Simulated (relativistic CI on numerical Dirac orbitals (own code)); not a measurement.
Cubic crystal-field splitting of Lr4+ by operator equivalents

Problem. Lr4+ (5f13) sits in a cubic field with the Wybourne parameters B⁴₀ = 4010 and B⁶₀ = 1900 cm⁻¹. Find the levels of its ground J multiplet, neglecting the mixing with the other J.

Working.
1. One f hole has the ground level ²F7/2 with g_J = 8/7 and the Stevens factors β = −2/1155 and γ = 4/27027.
2. Stevens form: B₄ = β B⁴₀/8 = -0.8680 and B₆ = γ B⁶₀/16 = 0.01758 cm⁻¹, in H = B₄(O₄⁰ + 5O₄⁴) + B₆(O₆⁰ − 21O₆⁴).
3. For J = 7/2 the eigenvalues are E(Γ6) = 840B₄ − 25200B₆ = -1172.0, E(Γ7) = −1080B₄ − 15120B₆ = 671.7 and E(Γ8) = 120B₄ + 20160B₆ = 250.2 cm⁻¹.
4. Order and energies above the lowest: Γ6 0.0, Γ8 1422.1, Γ7 1843.6 cm⁻¹. A Γ6 ground doublet has the isotropic |g| = 2.667.

Check. Diagonalising spin-orbit coupling (free-ion gap 20613 cm⁻¹, from a Dirac-Coulomb-Breit calculation) and field together in all 14 states gives Γ6 0.0, Γ8 1366.1, Γ7 1838.7 cm⁻¹, with |g| = 2.667. The other multiplet starts at 21460 cm⁻¹; the differences from the hand values come from J mixing and grow with the ratio of the field to that gap.
